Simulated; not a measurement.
Results of a calculation; reference values are marked as such.
Fractional charge and spin in the 6d shell of rutherfordium: the spin-up occupation runs from 0 to 1 and the spin-down occupation from 0 to 1; the fullest corner is Rf, [Rn] 5f14 7s2 6d(up 1, down 1). Level of theory: scalar-relativistic Kohn-Sham, BLYP, spin-polarised, spherical densities, finite nucleus; Fermi nuclear charge, rms radius of each element as measured or else 0.836 A^(1/3) + 0.57 fm (a radial shooting solver on a logarithmic mesh with Libxc functionals). Energy (eV) minus the two flat planes that join the four corners (they meet along the diagonal where the two added fractions sum to one electron); zero is where a piecewise linear energy would lie.

\begin{tabular}{lrrrrr}
down \ up & 0 & 0.25 & 0.5 & 0.75 & 1 \\ \hline
0 & 0.000 & -0.821 & -1.084 & -0.803 & 0.000 \\
0.25 & -0.821 & -1.051 & -0.740 & 0.090 & -0.673 \\
0.5 & -1.084 & -0.740 & 0.121 & -0.615 & -0.878 \\
0.75 & -0.803 & 0.090 & -0.615 & -0.851 & -0.643 \\
1 & 0.000 & -0.673 & -0.878 & -0.643 & 0.000 \\
\end{tabular}

Corners above the fullest one (they belong to Rf+ and the next ion): (up 1, down 0) 5.380 eV, (up 0, down 1) 5.380 eV, (up 0, down 0) 19.133 eV. With half an added electron in each spin the energy lies 0.121 eV from the planes, and with half an added electron in spin up alone -1.084 eV. The planes are only a guide here: the flat-plane condition holds for ground states with one frontier orbital, while this shell is degenerate and averaged over m.

Time and hardware: 15 timed runs behind this needed 0.31 to 0.34 s of wall time each (median 0.34 s), on one thread (processor not recorded).
